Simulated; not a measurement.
`[F][Al]1[BH][CH2]1` + NH₃ → `[NH2][Al]1[BH][CH2]1` + H–F  (ligand exchange at the Al–F bond)

Isolated molecules relaxed with PBE0-D4/def2-TZVP; ΔE leaves out vibrations. CCSD(T)/CBS is the MP2 limit (def2-TZVPP, def2-QZVPP) plus CCSD(T) − MP2 in def2-TZVPP, frozen cores. This one scheme is used for every species. DFT in def2-TZVPP. Each species was taken in one conformer, which may not be the lowest.

(1) Is it downhill or uphill in electronic energy at CCSD(T)/CBS, and by how much? (An estimate is asked.)

(2) What do these levels give: LDA (SPW92), r2SCAN0-D4, B2PLYP, PBE0, MP2/def2-SVP, MP2/def2-QZVPP? (Best estimate.)

Largest T1 diagnostic among the species: 0.014.

Results:

(1) The program gave: Uphill: ΔE = +96.1 kJ/mol.

(2) The calculation gave: LDA (SPW92) 89.8, r2SCAN0-D4 96.5, B2PLYP 102.7, PBE0 95.9, MP2/def2-SVP 101.0, MP2/def2-QZVPP 95.2 kJ/mol.

From BLYP to BHLYP (50 % exact exchange), in def2-TZVPP and without D4, ΔE moves by −5.8 kJ/mol. Leaving LDA and LC-ωPBE aside and taking each functional with its dispersion term where it has one, the values, not all of them listed here, spread over 12.4 kJ/mol, from HSE06-D4 to B97M-V. LDA lies −9.6 kJ/mol from PBE without D4. In def2-TZVPP, CCSD(T) changes the Hartree–Fock value by −6.7 kJ/mol (the triples alone add −0.8 kJ/mol) and MP2 changes it by −8.6 kJ/mol.

Wall times of runs on species here (2 to 9 atoms): CCSD(T)/def2-SVP single point (4 runs), 0.15 to 2.1 s each; r2SCAN0-D4/def2-TZVPP single point (4 runs), 0.45 to 4.1 s each; MP2/def2-QZVPP single point (2 runs), 13 to 17 s each; PBE0-D4/def2-TZVP vibrational analysis (4 runs), 1.2 to 98 s each. They ran on 2 threads of various AMD EPYC and Arm Neoverse processors (where recorded). Some hosts were shared, and the program was a development build.
